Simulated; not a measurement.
Relaxation of C3H6Al2 (intended: SMILES [AlH2][C]1=C[C@@H]1[AlH2]; every atom displaced at random, sigma 0.45 A). Method: PBE/def2-TZVP, restricted.

Input:
```yaml
crystal:
  periodic: [false, false, false]
  atoms:
    - { symbol: Al, position_ang: [1.5415, -0.1404, -0.0022] }
    - { symbol: C, position_ang: [0.1614, -1.1097, 0.2416] }
    - { symbol: C, position_ang: [-0.9309, -1.2242, -1.4514] }
    - { symbol: C, position_ang: [-0.8899, -0.3449, 0.9385] }
    - { symbol: Al, position_ang: [-1.0284, 1.5697, -0.2522] }
    - { symbol: H, position_ang: [4.0531, -1.385, -1.2139] }
    - { symbol: H, position_ang: [2.9228, 1.266, 0.9407] }
    - { symbol: H, position_ang: [-0.814, -2.2825, -1.2822] }
    - { symbol: H, position_ang: [-1.4774, -0.6494, 2.2532] }
    - { symbol: H, position_ang: [-0.3556, 2.554, -0.0643] }
    - { symbol: H, position_ang: [-3.1827, 1.7466, -0.1078] }
basis:
  gaussian: { orbitals: def2-TZVP }
hamiltonian:
  xc: pbe
magnetization:
  spin_polarized: false
relax:
  f_tol: 0.004
  max_steps: 150
  escape_saddle: false
```

Output:

```
[...]
mean field: 0.92 GiB planned
mean field -16388.63597151 eV, -602.2712633364 hartree, gradient 7.5e-6 eV, S^2 0.000000; 0 other end points of the search recorded, 0 dependent functions left out
the calculation of the forces begins
reference -16388.63603108 eV, -602.2712655258 hartree; 25, 25 occupied and 178, 178 virtual orbitals, 1322 factors
relax step  29: F+E_penalty+E_count = -16388.63597151 eV  Δ(F+E_penalty+E_count) = -1.021e-4 eV  max|allowed force component| = 3.622e-2 eV/Å  Δτ_max = 0.0130 Å  (34 SCF iters, accepted)
these checks for a lower state are left out or cut short: starts, cluster_reference, orbital_swaps, neighbouring_geometries, increment
integrals: 0.13 GiB planned
1322 factors; their error is unknown
mean field: 0.92 GiB planned
mean field -16388.63597224 eV, -602.2712633633 hartree, gradient 7.6e-6 eV, S^2 0.000000; 0 other end points of the search recorded, 0 dependent functions left out
the calculation of the forces begins
reference -16388.63603181 eV, -602.2712655527 hartree; 25, 25 occupied and 178, 178 virtual orbitals, 1322 factors
relax step  30: F+E_penalty+E_count = -16388.63597224 eV  Δ(F+E_penalty+E_count) = -7.317e-7 eV  max|allowed force component| = 3.591e-2 eV/Å  Δτ_max = 0.0006 Å  (35 SCF iters, accepted)
these checks for a lower state are left out or cut short: starts, cluster_reference, orbital_swaps, neighbouring_geometries, increment
integrals: 0.13 GiB planned
1322 factors; their error is unknown
mean field: 0.92 GiB planned
mean field -16388.63592602 eV, -602.2712616647 hartree, gradient 7.6e-6 eV, S^2 0.000000; 0 other end points of the search recorded, 0 dependent functions left out
the calculation of the forces begins
reference -16388.63598559 eV, -602.2712638541 hartree; 25, 25 occupied and 178, 178 virtual orbitals, 1322 factors
relax step  31: F+E_penalty+E_count = -16388.63592602 eV  Δ(F+E_penalty+E_count) = +4.622e-5 eV  max|allowed force component| = 4.428e-2 eV/Å  Δτ_max = 0.0219 Å  (33 SCF iters, rejected (line search))
these checks for a lower state are left out or cut short: starts, cluster_reference, orbital_swaps, neighbouring_geometries, increment
integrals: 0.13 GiB planned
1322 factors; their error is unknown
mean field: 0.92 GiB planned
mean field evaluation 288: about -16388.6362 eV, gradient 7.7e-6 eV
mean field -16388.63615043 eV, -602.2712699117 hartree, gradient 7.9e-6 eV, S^2 0.000000; 0 other end points of the search recorded, 0 dependent functions left out
the calculation of the forces begins
reference -16388.63621002 eV, -602.2712721016 hartree; 25, 25 occupied and 178, 178 virtual orbitals, 1322 factors
relax step  32: F+E_penalty+E_count = -16388.63615043 eV  Δ(F+E_penalty+E_count) = -1.782e-4 eV  max|allowed force component| = 1.515e-2 eV/Å  Δτ_max = 0.0110 Å  (35 SCF iters, accepted)
these checks for a lower state are left out or cut short: starts, cluster_reference, orbital_swaps, neighbouring_geometries, increment
integrals: 0.13 GiB planned
1322 factors; their error is unknown
mean field: 0.92 GiB planned
mean field -16388.63620373 eV, -602.2712718703 hartree, gradient 7.5e-6 eV, S^2 0.000000; 0 other end points of the search recorded, 0 dependent functions left out
the calculation of the forces begins
reference -16388.63626331 eV, -602.2712740599 hartree; 25, 25 occupied and 178, 178 virtual orbitals, 1322 factors
relax step  33: F+E_penalty+E_count = -16388.63620373 eV  Δ(F+E_penalty+E_count) = -5.330e-5 eV  max|allowed force component| = 8.890e-3 eV/Å  Δτ_max = 0.0134 Å  (34 SCF iters, accepted)
these checks for a lower state are left out or cut short: starts, cluster_reference, orbital_swaps, neighbouring_geometries, increment
integrals: 0.13 GiB planned
1322 factors; their error is unknown
mean field: 0.92 GiB planned
mean field -16388.63621260 eV, -602.2712721963 hartree, gradient 7.6e-6 eV, S^2 0.000000; 0 other end points of the search recorded, 0 dependent functions left out
the calculation of the forces begins
reference -16388.63627218 eV, -602.2712743859 hartree; 25, 25 occupied and 178, 178 virtual orbitals, 1322 factors
relax step  34: F+E_penalty+E_count = -16388.63621260 eV  Δ(F+E_penalty+E_count) = -8.870e-6 eV  max|allowed force component| = 5.503e-3 eV/Å  Δτ_max = 0.0057 Å  (36 SCF iters, accepted)
these checks for a lower state are left out or cut short: starts, cluster_reference, orbital_swaps, neighbouring_geometries, increment
integrals: 0.13 GiB planned
1322 factors; their error is unknown
mean field: 0.92 GiB planned
mean field -16388.63621997 eV, -602.2712724672 hartree, gradient 7.5e-6 eV, S^2 0.000000; 0 other end points of the search recorded, 0 dependent functions left out
the calculation of the forces begins
reference -16388.63627955 eV, -602.2712746568 hartree; 25, 25 occupied and 178, 178 virtual orbitals, 1322 factors
relax step  35: F+E_penalty+E_count = -16388.63621997 eV  Δ(F+E_penalty+E_count) = -7.372e-6 eV  max|allowed force component| = 3.389e-3 eV/Å  Δτ_max = 0.0082 Å  (34 SCF iters, accepted)
these checks for a lower state are left out or cut short: starts, cluster_reference, orbital_swaps, neighbouring_geometries, increment
integrals: 0.13 GiB planned
1322 factors; their error is unknown
mean field: 0.92 GiB planned
mean field -16388.63622447 eV, -602.2712726328 hartree, gradient 7.6e-6 eV, S^2 0.000000; 0 other end points of the search recorded, 0 dependent functions left out
the calculation of the forces begins
reference -16388.63628406 eV, -602.2712748224 hartree; 25, 25 occupied and 178, 178 virtual orbitals, 1322 factors
relax step  36: F+E_penalty+E_count = -16388.63622447 eV  Δ(F+E_penalty+E_count) = -4.506e-6 eV  max|allowed force component| = 3.701e-3 eV/Å  Δτ_max = 0.0077 Å  (35 SCF iters, accepted)
these checks for a lower state are left out or cut short: starts, cluster_reference, orbital_swaps, neighbouring_geometries, increment
integrals: 0.13 GiB planned
1322 factors; their error is unknown
mean field: 0.92 GiB planned
mean field evaluation 320: about -16388.6360 eV, gradient 4.2e-1 eV
mean field -16388.63622656 eV, -602.2712727094 hartree, gradient 7.6e-6 eV, S^2 0.000000; 0 other end points of the search recorded, 0 dependent functions left out
the calculation of the forces begins
reference -16388.63628614 eV, -602.2712748990 hartree; 25, 25 occupied and 178, 178 virtual orbitals, 1322 factors
relax step  37: F+E_penalty+E_count = -16388.63622656 eV  Δ(F+E_penalty+E_count) = -2.085e-6 eV  max|allowed force component| = 2.782e-3 eV/Å  Δτ_max = 0.0054 Å  (35 SCF iters, accepted)
these checks for a lower state are left out or cut short: starts, cluster_reference, orbital_swaps, neighbouring_geometries, increment
integrals: 0.13 GiB planned
1322 factors; their error is unknown
mean field: 0.92 GiB planned
mean field -16388.63622572 eV, -602.2712726785 hartree, gradient 7.7e-6 eV, S^2 0.000000; 0 other end points of the search recorded, 0 dependent functions left out
the calculation of the forces begins
reference -16388.63628530 eV, -602.2712748680 hartree; 25, 25 occupied and 178, 178 virtual orbitals, 1322 factors
relax step  38: F+E_penalty+E_count = -16388.63622572 eV  Δ(F+E_penalty+E_count) = +8.406e-7 eV  max|allowed force component| = 2.488e-3 eV/Å  Δτ_max = 0.0047 Å  (36 SCF iters, accepted)
integrals: 0.13 GiB planned
1322 factors; their error is unknown
mean field: 0.92 GiB planned
mean field evaluation 352: about -16388.6362 eV, gradient 2.5e-2 eV
mean field -16388.63622572 eV, -602.2712726785 hartree, gradient 7.7e-6 eV, S^2 0.000000; 1 other end points of the search recorded, 0 dependent functions left out
the calculation of the forces begins
reference -16388.63628530 eV, -602.2712748680 hartree; 25, 25 occupied and 178, 178 virtual orbitals, 1322 factors
Total energy: -16388.63628530 eV, -602.2712748680 hartree
Atom 0 at     2.408268    -0.639519     0.200778 Å, force    -0.000315     0.000770    -0.001101 eV/Å
Atom 1 at     0.524955    -0.117291     0.043143 Å, force     0.000750    -0.000320     0.001162 eV/Å
Atom 2 at    -0.501997    -0.119470    -0.912899 Å, force    -0.002152     0.000882    -0.000118 eV/Å
Atom 3 at    -0.642699    -0.105416     0.821067 Å, force     0.001432     0.001169    -0.000482 eV/Å
Atom 4 at    -1.898982     1.135112    -0.163642 Å, force    -0.000126    -0.000294     0.002488 eV/Å
Atom 5 at     2.739783    -2.195359     0.244558 Å, force     0.000382    -0.000405     0.000332 eV/Å
Atom 6 at     3.508342     0.503232     0.276567 Å, force     0.000014    -0.000098     0.000425 eV/Å
Atom 7 at    -0.518791    -0.932990    -1.655356 Å, force    -0.000091    -0.000200    -0.000300 eV/Å
Atom 8 at    -0.779716    -0.906740     1.564329 Å, force    -0.000813    -0.000518    -0.000190 eV/Å
Atom 9 at    -1.398170     2.651247    -0.134456 Å, force     0.000371    -0.001002    -0.000995 eV/Å
Atom 10 at    -3.441093     0.727393    -0.284088 Å, force     0.000547     0.000017    -0.001220 eV/Å
Dipole moment:     0.625425    -0.526350     0.054678 e Å
```

Vibrations at the relaxed geometry, end of the output:

```
Atom 3 at    -0.642699    -0.105416     0.821067 Å, force     0.001479     0.001213    -0.000409 eV/Å
Atom 4 at    -1.898982     1.135112    -0.163642 Å, force    -0.000224    -0.000268     0.002500 eV/Å
Atom 5 at     2.739784    -2.195359     0.244558 Å, force     0.000396    -0.000395     0.000311 eV/Å
Atom 6 at     3.508342     0.503232     0.276567 Å, force     0.000013    -0.000107     0.000438 eV/Å
Atom 7 at    -0.518791    -0.932990    -1.655356 Å, force    -0.000045    -0.000219    -0.000229 eV/Å
Atom 8 at    -0.779716    -0.906740     1.564329 Å, force    -0.000783    -0.000518    -0.000225 eV/Å
Atom 9 at    -1.398170     2.651247    -0.134456 Å, force     0.000401    -0.001023    -0.000977 eV/Å
Atom 10 at    -3.441093     0.727393    -0.284088 Å, force     0.000626    -0.000006    -0.001228 eV/Å
Dipole moment:     0.625430    -0.526347     0.054679 e Å
Vibrations: 58.91 99.98 125.63 286.99 337.99 378.67 444.44 478.38 527.34 534.22 582.25 590.07 628.54 729.87 743.55 757.11 938.32 976.69 1052.72 1180.84 1453.52 1851.12 1856.66 1887.97 1911.47 2990.81 2998.25 cm⁻¹, zero-point energy 1.636734 eV
```

Outcome: it rearranges (formed C3–Al5); minimum. Another start of this set ends 52.0 kJ/mol lower at this level (bonds 1 Al–Al, 3 Al–C, 5 Al–H, 3 C–C, 2 C–H; C1). Bonds are judged by distance (1.2 times the sum of covalent radii, 1.32 for bridging hydrogen, 1.5 where pieces are held stiffly; atoms across a flat four-ring of two O, N, S or halogen bridges, and doubly bridged s-block atoms, are not joined). Atom labels in these lines count from 1, the log counts from 0.
